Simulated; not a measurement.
Kinetic energies: the exact non-interacting value of the Kohn-Sham orbitals and orbital-free approximations, as 100 (|E| - |E exact|)/|E exact|, negative where the magnitude is too small. Species: P [Ne] 3s2 3p3; B3+ [He]. Method: non-relativistic Kohn-Sham, exchange-only PBE, spin-polarised, spherical densities, point nucleus; computed with a radial shooting solver on a logarithmic mesh with Libxc functionals. Every spin shell is full or empty, so the densities are truly spherical. Functionals are evaluated on that one density, not self-consistently.

exact (hartree): P 340.592; B3+ 21.9356
Thomas-Fermi: P -7.38; B3+ -9.18
von Weizsacker: P -38.08; B3+ 0.00
TF + vW/9: P -0.50; B3+ +1.93
TF + vW/5: P +5.00; B3+ +10.82
LC94: P +0.19; B3+ +1.49
APBEK: P +0.32; B3+ +1.37
revAPBEK: P +0.69; B3+ +2.26
Perdew 92: P -0.49; B3+ +1.95
Thakkar: P 0.00; B3+ +1.73
Pearson: P -1.60; B3+ -3.04
LKT: P +31.37; B3+ +61.46
PG1: P +25.46; B3+ +54.01
DePristo-Kress: P +0.07; B3+ +1.96
Ernzerhof: P +0.15; B3+ +5.62

Of two timed runs behind this, the shorter needed 0.1 s of wall time and the longer 0.18 s, on one thread (processor not recorded).
